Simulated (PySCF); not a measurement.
PySCF input for C₃H₆GeO, SMILES C#CC[O][GeH3], PBE/def2-TZVP. Geometry: TPSSh-D3(BJ)/def2-SVP. The structure was generated by enumeration, and PubChem lists no compound with its InChIKey, so it may never have been made. Other conformers were not sampled.

```python
import numpy as np
from pyscf import gto, scf, dft, lo
from pyscf.data import radii
from pyscf.prop.polarizability import rks as pol

mol = gto.M(
    atom='''
    C     0.31814907    3.69898456   -0.00000000
    C    -0.10841657    2.56350631    0.00000000
    C    -0.64312715    1.19958738    0.00000000
    O     0.41628154    0.25942780   -0.00000000
    Ge    0.04043367   -1.49529801    0.00000000
    H     0.70185645    4.70145625   -0.00000000
    H    -1.29315757    1.07524937   -0.89012269
    H    -1.29315757    1.07524936    0.89012269
    H     1.41313595   -2.17125791   -0.00000000
    H    -0.77621959   -1.83952636   -1.26284452
    H    -0.77621958   -1.83952635    1.26284452
    ''',
    basis='def2-TZVP',
    charge=0,
    spin=0,
    symmetry=True,
    max_memory=1600,
    verbose=4,
)
mf = dft.RKS(mol, xc='pbe').density_fit(auxbasis='def2-universal-jkfit')
mf.grids.level = 3
mf.conv_tol = 1e-10
mf.max_cycle = 100
mf.kernel()
mf.analyze()

# [left out here: the lines that compute and print the populations, bond orders and multipoles]
```

It prints:

```
[...]
MO #156 (A" #53), energy= 2.85059568120714 occ= 0
MO #157 (A" #54), energy= 2.880011856712 occ= 0
MO #158 (A' #104), energy= 2.90313530450171 occ= 0
MO #159 (A' #105), energy= 2.9189737463703 occ= 0
MO #160 (A" #55), energy= 2.97111038326781 occ= 0
MO #161 (A' #106), energy= 2.98279601380138 occ= 0
MO #162 (A' #107), energy= 3.00573287255203 occ= 0
MO #163 (A' #108), energy= 3.01432411280097 occ= 0
MO #164 (A" #56), energy= 3.02486648490739 occ= 0
MO #165 (A' #109), energy= 3.1562621331905 occ= 0
MO #166 (A' #110), energy= 3.16384695801654 occ= 0
MO #167 (A" #57), energy= 3.20647667092637 occ= 0
MO #168 (A' #111), energy= 3.25089584737166 occ= 0
MO #169 (A" #58), energy= 3.26401367579668 occ= 0
MO #170 (A' #112), energy= 3.29588061804295 occ= 0
MO #171 (A" #59), energy= 3.34966658592931 occ= 0
MO #172 (A' #113), energy= 3.35578075216797 occ= 0
MO #173 (A' #114), energy= 3.46645131048995 occ= 0
MO #174 (A" #60), energy= 3.49734933956899 occ= 0
MO #175 (A' #115), energy= 3.58084519779054 occ= 0
MO #176 (A" #61), energy= 3.84174473101691 occ= 0
MO #177 (A' #116), energy= 3.89001892366279 occ= 0
MO #178 (A' #117), energy= 3.91076537350176 occ= 0
MO #179 (A" #62), energy= 3.9410763151342 occ= 0
MO #180 (A' #118), energy= 4.1006770047987 occ= 0
MO #181 (A" #63), energy= 4.20286946930383 occ= 0
MO #182 (A' #119), energy= 4.20683831305698 occ= 0
MO #183 (A' #120), energy= 4.28669152114078 occ= 0
MO #184 (A" #64), energy= 4.32832166554186 occ= 0
MO #185 (A' #121), energy= 4.48182161216334 occ= 0
MO #186 (A' #122), energy= 4.6125976617879 occ= 0
MO #187 (A' #123), energy= 4.75675578848255 occ= 0
MO #188 (A' #124), energy= 4.80959089425176 occ= 0
MO #189 (A" #65), energy= 4.83779670751961 occ= 0
MO #190 (A' #125), energy= 4.90509852251221 occ= 0
MO #191 (A" #66), energy= 5.09292070249457 occ= 0
MO #192 (A' #126), energy= 5.12579349028296 occ= 0
MO #193 (A' #127), energy= 5.26855298393593 occ= 0
MO #194 (A" #67), energy= 5.27626755300954 occ= 0
MO #195 (A' #128), energy= 5.3436040213199 occ= 0
MO #196 (A' #129), energy= 5.6174321414664 occ= 0
MO #197 (A" #68), energy= 5.62262135767148 occ= 0
MO #198 (A' #130), energy= 5.8453250132349 occ= 0
MO #199 (A' #131), energy= 5.88385883679973 occ= 0
MO #200 (A" #69), energy= 6.4132497099078 occ= 0
MO #201 (A' #132), energy= 6.52051066220603 occ= 0
MO #202 (A" #70), energy= 6.63258527161902 occ= 0
MO #203 (A' #133), energy= 6.91838442008805 occ= 0
MO #204 (A' #134), energy= 7.02851534201709 occ= 0
MO #205 (A' #135), energy= 22.2048342968985 occ= 0
MO #206 (A' #136), energy= 22.2458974090382 occ= 0
MO #207 (A' #137), energy= 23.1904376620197 occ= 0
MO #208 (A' #138), energy= 43.5344978407322 occ= 0
 ** Mulliken pop on meta-lowdin orthogonal AOs  **
 ** Mulliken pop  **
pop of  0 C 1s            1.99985
pop of  0 C 2s            1.01146
pop of  0 C 3s            0.00590
pop of  0 C 4s            0.00058
pop of  0 C 5s            0.00014
pop of  0 C 2px           1.00344
pop of  0 C 2py           1.12139
pop of  0 C 2pz           1.04598
pop of  0 C 3px           0.00105
pop of  0 C 3py           0.00488
pop of  0 C 3pz           0.00090
pop of  0 C 4px           0.00078
pop of  0 C 4py           0.00175
pop of  0 C 4pz           0.00067
pop of  0 C 3dxy          0.00110
pop of  0 C 3dyz          0.00015
pop of  0 C 3dz^2         0.00080
pop of  0 C 3dxz          0.00003
pop of  0 C 3dx2-y2       0.00141
pop of  0 C 4dxy          0.00021
pop of  0 C 4dyz          0.00027
pop of  0 C 4dz^2         0.00002
pop of  0 C 4dxz          0.00004
pop of  0 C 4dx2-y2       0.00015
pop of  0 C 4f-3          0.00069
pop of  0 C 4f-2          0.00010
pop of  0 C 4f-1          0.00107
pop of  0 C 4f+0          0.00014
pop of  0 C 4f+1          0.00018
pop of  0 C 4f+2          0.00013
pop of  0 C 4f+3          0.00164
pop of  1 C 1s            1.99984
pop of  1 C 2s            0.96232
pop of  1 C 3s            0.00626
pop of  1 C 4s            0.00060
pop of  1 C 5s            0.00017
pop of  1 C 2px           1.00338
pop of  1 C 2py           1.05481
pop of  1 C 2pz           0.97692
pop of  1 C 3px           0.00272
pop of  1 C 3py           0.00513
pop of  1 C 3pz           0.00204
pop of  1 C 4px           0.00047
pop of  1 C 4py           0.00112
pop of  1 C 4pz           0.00049
pop of  1 C 3dxy          0.00136
pop of  1 C 3dyz          0.00029
pop of  1 C 3dz^2         0.00074
pop of  1 C 3dxz          0.00049
pop of  1 C 3dx2-y2       0.00129
pop of  1 C 4dxy          0.00028
pop of  1 C 4dyz          0.00042
pop of  1 C 4dz^2         0.00003
pop of  1 C 4dxz          0.00011
pop of  1 C 4dx2-y2       0.00026
pop of  1 C 4f-3          0.00078
pop of  1 C 4f-2          0.00021
pop of  1 C 4f-1          0.00091
pop of  1 C 4f+0          0.00017
pop of  1 C 4f+1          0.00015
pop of  1 C 4f+2          0.00014
pop of  1 C 4f+3          0.00151
pop of  2 C 1s            1.99985
pop of  2 C 2s            0.97783
pop of  2 C 3s            0.00366
pop of  2 C 4s            0.00122
pop of  2 C 5s            0.00012
pop of  2 C 2px           0.94721
pop of  2 C 2py           0.91257
pop of  2 C 2pz           1.13843
pop of  2 C 3px           0.00514
pop of  2 C 3py           0.00343
pop of  2 C 3pz           0.00445
pop of  2 C 4px           0.00057
pop of  2 C 4py           0.00195
pop of  2 C 4pz           0.00036
pop of  2 C 3dxy          0.00183
pop of  2 C 3dyz          0.00234
pop of  2 C 3dz^2         0.00138
pop of  2 C 3dxz          0.00271
pop of  2 C 3dx2-y2       0.00278
pop of  2 C 4dxy          0.00018
pop of  2 C 4dyz          0.00009
pop of  2 C 4dz^2         0.00008
pop of  2 C 4dxz          0.00011
pop of  2 C 4dx2-y2       0.00023
pop of  2 C 4f-3          0.00029
pop of  2 C 4f-2          0.00001
pop of  2 C 4f-1          0.00014
pop of  2 C 4f+0          0.00007
pop of  2 C 4f+1          0.00121
pop of  2 C 4f+2          0.00006
pop of  2 C 4f+3          0.00041
pop of  3 O 1s            1.99993
pop of  3 O 2s            1.66744
pop of  3 O 3s            0.00371
pop of  3 O 4s            0.00052
pop of  3 O 5s            0.00007
pop of  3 O 2px           1.58947
pop of  3 O 2py           1.39515
pop of  3 O 2pz           1.87460
pop of  3 O 3px           0.00371
pop of  3 O 3py           0.00304
pop of  3 O 3pz           0.00631
pop of  3 O 4px           0.00022
pop of  3 O 4py           0.00038
pop of  3 O 4pz           0.00019
pop of  3 O 3dxy          0.00266
pop of  3 O 3dyz          0.00032
pop of  3 O 3dz^2         0.00193
pop of  3 O 3dxz          0.00143
pop of  3 O 3dx2-y2       0.00164
pop of  3 O 4dxy          0.00017
pop of  3 O 4dyz          0.00010
pop of  3 O 4dz^2         0.00025
pop of  3 O 4dxz          0.00010
pop of  3 O 4dx2-y2       0.00016
pop of  3 O 4f-3          0.00017
pop of  3 O 4f-2          0.00002
pop of  3 O 4f-1          0.00015
pop of  3 O 4f+0          0.00012
pop of  3 O 4f+1          0.00010
pop of  3 O 4f+2          0.00003
pop of  3 O 4f+3          0.00012
pop of  4 Ge 1s           1.99998
pop of  4 Ge 2s           1.99965
pop of  4 Ge 3s           1.99890
pop of  4 Ge 4s           1.15051
pop of  4 Ge 5s           0.00518
pop of  4 Ge 6s           0.00110
pop of  4 Ge 2px          1.99995
pop of  4 Ge 2py          1.99995
pop of  4 Ge 2pz          1.99995
pop of  4 Ge 3px          1.99982
pop of  4 Ge 3py          1.99977
pop of  4 Ge 3pz          1.99982
pop of  4 Ge 4px          0.86286
pop of  4 Ge 4py          0.50610
pop of  4 Ge 4pz          0.87244
pop of  4 Ge 5px          0.01023
pop of  4 Ge 5py          0.00956
pop of  4 Ge 5pz          0.00965
pop of  4 Ge 6px          0.00017
pop of  4 Ge 6py          0.00015
pop of  4 Ge 6pz          0.00017
pop of  4 Ge 3dxy         1.99888
pop of  4 Ge 3dyz         1.99920
pop of  4 Ge 3dz^2        1.99870
pop of  4 Ge 3dxz         1.99870
pop of  4 Ge 3dx2-y2      1.99871
pop of  4 Ge 4dxy         0.00423
pop of  4 Ge 4dyz         0.00569
pop of  4 Ge 4dz^2        0.00217
pop of  4 Ge 4dxz         0.00343
pop of  4 Ge 4dx2-y2      0.00293
pop of  4 Ge 5dxy         0.00180
pop of  4 Ge 5dyz         0.00285
pop of  4 Ge 5dz^2        0.00048
pop of  4 Ge 5dxz         0.00090
pop of  4 Ge 5dx2-y2      0.00076
pop of  4 Ge 6dxy         0.00065
pop of  4 Ge 6dyz         0.00037
pop of  4 Ge 6dz^2        0.00032
pop of  4 Ge 6dxz         0.00023
pop of  4 Ge 6dx2-y2      0.00037
pop of  4 Ge 4f-3         0.00069
pop of  4 Ge 4f-2         0.00023
pop of  4 Ge 4f-1         0.00040
pop of  4 Ge 4f+0         0.00018
pop of  4 Ge 4f+1         0.00098
pop of  4 Ge 4f+2         0.00021
pop of  4 Ge 4f+3         0.00028
pop of  5 H 1s            0.81433
pop of  5 H 2s            0.00661
pop of  5 H 3s            0.00400
pop of  5 H 2px           0.00027
pop of  5 H 2py           0.00094
pop of  5 H 2pz           0.00019
pop of  6 H 1s            0.87179
pop of  6 H 2s            0.00458
pop of  6 H 3s            0.00295
pop of  6 H 2px           0.00029
pop of  6 H 2py           0.00034
pop of  6 H 2pz           0.00061
pop of  7 H 1s            0.87179
pop of  7 H 2s            0.00458
pop of  7 H 3s            0.00295
pop of  7 H 2px           0.00029
pop of  7 H 2py           0.00034
pop of  7 H 2pz           0.00061
pop of  8 H 1s            1.02928
pop of  8 H 2s            0.00418
pop of  8 H 3s            0.00035
pop of  8 H 2px           0.00198
pop of  8 H 2py           0.00043
pop of  8 H 2pz           0.00005
pop of  9 H 1s            1.05691
pop of  9 H 2s            0.00411
pop of  9 H 3s            0.00089
pop of  9 H 2px           0.00067
pop of  9 H 2py           0.00019
pop of  9 H 2pz           0.00166
pop of  10 H 1s           1.05691
pop of  10 H 2s           0.00411
pop of  10 H 3s           0.00089
pop of  10 H 2px          0.00067
pop of  10 H 2py          0.00019
pop of  10 H 2pz          0.00166
 [note: PySCF takes these on meta-Lowdin orbitals]
 ** Mulliken atomic charges  **
charge of    0C =     -0.20689
charge of    1C =     -0.02542
charge of    2C =     -0.01071
charge of    3O =     -0.55420
charge of    4Ge =      0.54980
charge of    5H =      0.17365
charge of    6H =      0.11944
charge of    7H =      0.11944
charge of    8H =     -0.03626
charge of    9H =     -0.06443
charge of   10H =     -0.06443
Dipole moment(X, Y, Z, Debye): -1.02819, -0.92215, -0.00000
Mulliken charges [-0.0891 -0.0219 -0.1785 -0.3328  0.2394  0.1599  0.1161  0.1161  0.0116
 -0.0104 -0.0104] spin [0. 0. 0. 0. 0. 0. 0. 0. 0. 0. 0.]
lowdin charges [-0.0956 -0.1068 -0.3573 -0.0064  0.3365  0.1286  0.1386  0.1386 -0.0529
 -0.0616 -0.0616] spin [0. 0. 0. 0. 0. 0. 0. 0. 0. 0. 0.]
meta_lowdin charges [-0.2069 -0.0254 -0.0107 -0.5542  0.5498  0.1737  0.1194  0.1194 -0.0363
 -0.0644 -0.0644] spin [0. 0. 0. 0. 0. 0. 0. 0. 0. 0. 0.]
IAO charges [-0.2343 -0.0178 -0.0717 -0.5735  0.6538  0.2022  0.1467  0.1467 -0.0644
 -0.0939 -0.0939] spin [0. 0. 0. 0. 0. 0. 0. 0. 0. 0. 0.]
bond order C1-C2: Mayer 2.728, Wiberg (Lowdin) 2.959
bond order C1-C3: Mayer -0.030, Wiberg (Lowdin) 0.280
bond order C2-C3: Mayer 1.150, Wiberg (Lowdin) 1.311
bond order C2-O4: Mayer -0.038, Wiberg (Lowdin) 0.136
bond order C3-O4: Mayer 1.115, Wiberg (Lowdin) 1.541
bond order C3-Ge5: Mayer 0.039, Wiberg (Lowdin) 0.189
bond order O4-Ge5: Mayer 1.004, Wiberg (Lowdin) 1.370
bond order C1-H6: Mayer 1.004, Wiberg (Lowdin) 0.917
bond order C2-H6: Mayer -0.031, Wiberg (Lowdin) 0.126
bond order C3-H7: Mayer 0.939, Wiberg (Lowdin) 0.844
bond order C3-H8: Mayer 0.939, Wiberg (Lowdin) 0.844
bond order Ge5-H9: Mayer 0.932, Wiberg (Lowdin) 0.971
bond order Ge5-H10: Mayer 0.908, Wiberg (Lowdin) 0.965
bond order Ge5-H11: Mayer 0.908, Wiberg (Lowdin) 0.965
dipole / D [-1.0282 -0.9222 -0.    ] traceless quadrupole (Buckingham) / D A [[-2.529   0.7233  0.    ]
 [ 0.7233  6.0834  0.    ]
 [ 0.      0.     -3.5544]]
ESP charges [-0.4911  0.0873 -0.0166 -0.2691  0.2436  0.3211  0.0993  0.0993 -0.0029
 -0.0354 -0.0354]
Isotropic polarizability 71.1419117646
Polarizability anisotropy 42.398664356
```

Self-consistency was reached. The polarizabilities are in bohr³. The anisotropy PySCF prints is formed from the diagonal elements alone; in this frame the tensor also has an xy element of 5.54 bohr³, so the rotation-invariant anisotropy is somewhat larger.

Cost: about 60 core-seconds (a rough figure).
